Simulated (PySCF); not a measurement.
## Bond energies at PBE/def2-TZVPP beside a composite method

PySCF, lowest determinants of a PBE0 search. The composite is CCSD(T) extrapolated to the basis-set limit from two correlation-consistent sets, with core-valence (CV) and scalar-relativistic (SR) terms as its label shows; it has no spin–orbit coupling and nothing beyond (T).

| species | state (unpaired electrons) | De PBE (eV) | De composite (eV) | composite | dissociates to |
| --- | --- | --- | --- | --- | --- |
| SrF | doublet (σ ↑) | 5.75 | 5.51 | CCSD(T)/CBS(DT)+CV | Sr + F |
| GeB | quartet (σ ↑, π ↑↑) | 3.51 | 2.99 | CCSD(T)/CBS(DT)+CV | Ge + B |
| AtF | singlet (closed shell) | 3.30 | 2.92 | CCSD(T)/CBS(TQ)+CV | At + F |
| AsF | triplet (π ↑↑) | 4.62 | 4.12 | CCSD(T)/CBS(DT) | As + F |
| SbCl | triplet (π ↑↑) | 3.41 | 3.04 | CCSD(T)/CBS(DT) | Sb + Cl |
| LiB | triplet (σ ↑, π ↑) | 1.41 | 1.25 | CCSD(T)/CBS(TQ)+CV+SR | Li + B |
| CI | doublet (π ↑) | 3.54 | 2.96 | CCSD(T)/CBS(TQ)+CV | C + I |
| HF | singlet (closed shell) | 6.12 | 6.16 | CCSD(T)/CBS(TQ)+CV+SR | H + F |

Problem. Does PBE bind more or less than the composite, by how much on average, and where is the difference largest?

Solution. PBE/def2-TZVPP binds more on average, method and basis taken together: the mean signed difference is +0.34 eV and the mean absolute one 0.35 eV; it is largest for CI (+0.58 eV).

The molecules are drawn from runs that passed checks on state, spin purity and fit, so the hardest cases are missing and the errors look smaller than over all diatomics.

Correlated steps freeze the inner cores (1 to 15 orbitals); shallow outer-core shells are correlated. These are scalar-relativistic numbers at best; spin–orbit coupling would shift them, the dissociation energy most. Where the molecule has an RHF reference, its open-shell atoms are computed with UHF. The CCSD T1 diagnostic is raised in CI, a sign that a single reference may not be enough there. States were picked by a PBE0 search and need not be the measured ground states.
